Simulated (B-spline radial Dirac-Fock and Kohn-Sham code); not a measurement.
**Diagram lines of Th⁶²⁺**

System: thorium as Th⁶²⁺, configuration [Ar] 3d10.

The computed values come from a radial B-spline solver: multi-electron Dirac-Fock with separately optimised hole states, Breit and Lamb-shift corrections added in first order. A line energy is the difference of two single-hole energies; the list is a selection of electric-dipole transitions between resolved j subshells. Electron correlation is not included.

```
 line  energy (keV)  wavelength (Å)
 K-M3       105.965         0.11700
 K-M2       105.135         0.11793
 K-L3        93.454         0.13267
 K-L2        90.039         0.13770
L1-M3        16.687         0.74299
L2-M4        16.429         0.75465
L1-M2        15.857         0.78189
L2-M1        14.764         0.83975
L3-M5        13.185         0.94032
L3-M4        13.014         0.95267
L3-M1        11.349          1.0924
```
